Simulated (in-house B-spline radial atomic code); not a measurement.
A calculation on Md3+: its settings, and results tabulated from the run. Level of theory: scalar-relativistic (X2C) LDA exchange-only, spin-polarised, spherical fractional occupations, Fermi nucleus of rms radius 5.89206 fm; calculated with a radial B-spline atomic code at the basis-set limit.

Command:
```bash
python run_scf.py task.json out
```
Settings (nuclear radius in fm, mass in u):
```
Z                101
configuration    [Rn] 5f12
hamiltonian      x2c
method           lda,
spin_polarised   True
nucleus          fermi
rms_radius       5.89206
atomic_mass      258.09843
speed_of_light   137.035999084
```

Output (hartree, bohr):
```
 radial grid: 77 intervals, B-splines of order 8, outer radius 51.8919 bohr

 iter        energy (Eh)    residual
    1      -35619.396675    2.17e+00
    2      -35623.191794    5.53e-01
    3      -35630.361382    1.42e-01
    4      -35630.614165    3.47e-02
    5      -35630.624643    2.17e-02
    6      -35630.626764    1.81e-02
    7      -35630.638653    1.45e-03
    8      -35630.638687    1.64e-04
    9      -35630.638687    6.79e-06
   10      -35630.638687    1.96e-07

 total energy                    -35630.63869
 kinetic                           46247.8498
 electron-nucleus                 -94398.4500
 Hartree                           13070.3764
 exchange-correlation               -550.4149

 orbital      occ     eigenvalue          <r>       <r^2>       <1/r>       r_max
 1s up      1.000     -5341.5467    0.0108167 0.000172714     174.977    0.005658
 1s down    1.000     -5341.5467    0.0108167 0.000172714     174.977    0.005658
 2s up      1.000     -1036.6133    0.0484004  0.00285492      42.602     0.04133
 2s down    1.000     -1036.6126    0.0484003  0.00285491     42.6021     0.04133
 2p up      3.000      -839.6885    0.0465016   0.0026748     28.2046     0.03556
 2p down    3.000      -839.6879    0.0465015  0.00267478     28.2047     0.03556
 3s up      1.000      -270.0718     0.127399    0.018755     14.7246      0.1187
 3s down    1.000      -270.0604     0.127397   0.0187545     14.7249      0.1187
 3p up      3.000      -216.3207     0.133133   0.0207026     10.9872      0.1229
 3p down    3.000      -216.3087     0.133131   0.0207021     10.9875      0.1229
 3d up      5.000      -172.1551     0.123014   0.0176867     9.73585      0.1014
 3d down    5.000      -172.1452     0.123011   0.0176859     9.73609      0.1014
 4s up      1.000       -73.0858     0.274822   0.0854705     6.15298      0.2635
 4s down    1.000       -73.0774     0.274825   0.0854709     6.15269      0.2635
 4p up      3.000       -55.4762     0.298583    0.101421     4.87141      0.2845
 4p down    3.000       -55.4682     0.298574    0.101412     4.87139      0.2845
 4d up      5.000       -38.8825     0.310468    0.110894     4.28934      0.2886
 4d down    5.000       -38.8737     0.310442     0.11087      4.2895      0.2886
 5s up      1.000       -17.6832     0.556644    0.346795     2.74904      0.5345
 5s down    1.000       -17.6470     0.556309     0.34639     2.75154      0.5342
 5p up      3.000       -11.9548     0.628693    0.444088     2.22302      0.5959
 5p down    3.000       -11.9108     0.628277    0.443536      2.2251      0.5956
 4f up      7.000       -22.8026     0.299952    0.104407     3.92896      0.2458
 4f down    7.000       -22.7905     0.299913    0.104369     3.92917      0.2459
 5d up      5.000        -6.2831     0.729332    0.604343     1.83764      0.6673
 5d down    5.000        -6.2335     0.728975    0.603889     1.83914      0.6668
 6s up      1.000        -3.3154      1.21791     1.65726     1.12971       1.115
 6s down    1.000        -3.2732      1.22134     1.66705     1.12575       1.117
 6p up      3.000        -1.9611      1.51964     2.59479    0.856193       1.347
 6p down    3.000        -1.9307      1.52797     2.62423    0.850696       1.351
 5f up      7.000        -1.2748      1.03514      1.2968     1.28362       0.802
 5f down    5.000        -1.2275      1.04252     1.32004     1.27792      0.8019
```

Run time, properties included: 0.47 s on 1 thread of Arm Neoverse V1, with other jobs on the host.

One-electron X2C: radii and densities carry no picture-change correction, so inner-shell <1/r> comes out high (for 1s by about 2 % at Z = 33, 5 % at 54, 10 % at 75, 30 % at 118) and <r> low.
